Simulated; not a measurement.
The numbers below are computed, except where a source is named.
Species: U+. Configuration: [Rn] 5f3 7s2.

Level of theory: Dirac Kohn-Sham, PBE, spin-unpolarised, spherical densities, point nucleus; open shells fill j = l - 1/2 first (a radial shooting solver on a logarithmic mesh with Libxc functionals).

Energy parts (Ry):
| part | energy |
|---|---|
| total | -56165.4539 |
| kinetic | 68935.5556 |
| electron-nucleus | -145043.6464 |
| Hartree | 20899.5868 |
| exchange-correlation | -956.9499 |

Orbitals (lengths in bohr, moments of r in powers of bohr; <r^-3> diverges for s and p1/2):
[
 {"orbital": "1s1/2", "occ.": "2", "eigenvalue (Ry)": "-8514.245", "<1/r>": "123.1", "<r^-3>": "-", "small-component weight": "1.28e-01"},
 {"orbital": "2s1/2", "occ.": "2", "eigenvalue (Ry)": "-1590.440", "<1/r>": "31.09", "<r^-3>": "-", "small-component weight": "3.01e-02"},
 {"orbital": "2p1/2", "occ.": "2", "eigenvalue (Ry)": "-1533.173", "<1/r>": "30.97", "<r^-3>": "-", "small-component weight": "3.02e-02"},
 {"orbital": "2p3/2", "occ.": "4", "eigenvalue (Ry)": "-1251.684", "<1/r>": "22.79", "<r^-3>": "35330", "small-component weight": "2.55e-02"},
 {"orbital": "3s1/2", "occ.": "2", "eigenvalue (Ry)": "-401.8177", "<1/r>": "11.30", "<r^-3>": "-", "small-component weight": "1.03e-02"},
 {"orbital": "3p1/2", "occ.": "2", "eigenvalue (Ry)": "-375.8894", "<1/r>": "11.19", "<r^-3>": "-", "small-component weight": "1.03e-02"},
 {"orbital": "3p3/2", "occ.": "4", "eigenvalue (Ry)": "-311.0280", "<1/r>": "9.030", "<r^-3>": "8762", "small-component weight": "8.89e-03"},
 {"orbital": "3d3/2", "occ.": "4", "eigenvalue (Ry)": "-270.1619", "<1/r>": "8.933", "<r^-3>": "1559", "small-component weight": "8.79e-03"},
 {"orbital": "3d5/2", "occ.": "6", "eigenvalue (Ry)": "-257.0115", "<1/r>": "8.498", "<r^-3>": "1200", "small-component weight": "8.44e-03"},
 {"orbital": "4s1/2", "occ.": "2", "eigenvalue (Ry)": "-102.7545", "<1/r>": "4.841", "<r^-3>": "-", "small-component weight": "3.74e-03"},
 {"orbital": "4p1/2", "occ.": "2", "eigenvalue (Ry)": "-91.09106", "<1/r>": "4.725", "<r^-3>": "-", "small-component weight": "3.64e-03"},
 {"orbital": "4p3/2", "occ.": "4", "eigenvalue (Ry)": "-74.18279", "<1/r>": "3.983", "<r^-3>": "2310", "small-component weight": "3.11e-03"},
 {"orbital": "4d3/2", "occ.": "4", "eigenvalue (Ry)": "-55.66455", "<1/r>": "3.802", "<r^-3>": "385.4", "small-component weight": "2.90e-03"},
 {"orbital": "4d5/2", "occ.": "6", "eigenvalue (Ry)": "-52.55710", "<1/r>": "3.649", "<r^-3>": "288.7", "small-component weight": "2.77e-03"},
 {"orbital": "4f5/2", "occ.": "6", "eigenvalue (Ry)": "-28.22712", "<1/r>": "3.382", "<r^-3>": "71.14", "small-component weight": "2.43e-03"},
 {"orbital": "4f7/2", "occ.": "8", "eigenvalue (Ry)": "-27.41776", "<1/r>": "3.325", "<r^-3>": "66.58", "small-component weight": "2.38e-03"},
 {"orbital": "5s1/2", "occ.": "2", "eigenvalue (Ry)": "-23.20893", "<1/r>": "2.145", "<r^-3>": "-", "small-component weight": "1.20e-03"},
 {"orbital": "5p1/2", "occ.": "2", "eigenvalue (Ry)": "-18.69221", "<1/r>": "2.031", "<r^-3>": "-", "small-component weight": "1.10e-03"},
 {"orbital": "5p3/2", "occ.": "4", "eigenvalue (Ry)": "-14.69926", "<1/r>": "1.756", "<r^-3>": "543.3", "small-component weight": "9.23e-04"},
 {"orbital": "5d3/2", "occ.": "4", "eigenvalue (Ry)": "-8.10932", "<1/r>": "1.532", "<r^-3>": "74.65", "small-component weight": "7.30e-04"},
 {"orbital": "5d5/2", "occ.": "6", "eigenvalue (Ry)": "-7.51822", "<1/r>": "1.475", "<r^-3>": "55.12", "small-component weight": "6.91e-04"},
 {"orbital": "6s1/2", "occ.": "2", "eigenvalue (Ry)": "-4.03190", "<1/r>": "0.9042", "<r^-3>": "-", "small-component weight": "2.92e-04"},
 {"orbital": "6p1/2", "occ.": "2", "eigenvalue (Ry)": "-2.72857", "<1/r>": "0.8000", "<r^-3>": "-", "small-component weight": "2.32e-04"},
 {"orbital": "6p3/2", "occ.": "4", "eigenvalue (Ry)": "-2.07125", "<1/r>": "0.6866", "<r^-3>": "85.91", "small-component weight": "1.79e-04"},
 {"orbital": "5f5/2", "occ.": "3", "eigenvalue (Ry)": "-0.79509", "<1/r>": "0.9278", "<r^-3>": "5.773", "small-component weight": "2.98e-04"},
 {"orbital": "5f7/2", "occ.": "0", "eigenvalue (Ry)": "-0.73332", "<1/r>": "0.9020", "<r^-3>": "5.233", "small-component weight": "2.83e-04"},
 {"orbital": "7s1/2", "occ.": "2", "eigenvalue (Ry)": "-0.72705", "<1/r>": "0.3401", "<r^-3>": "-", "small-component weight": "4.64e-05"}
]

The highest occupied level is 7s1/2 at -9.892 eV. The configuration is held as typed, so some empty levels lie below it. The density falls to 0.001 e/bohr^3 at r = 4.98 bohr.

The run behind this took 0.25 s of wall time on one thread (processor not recorded).
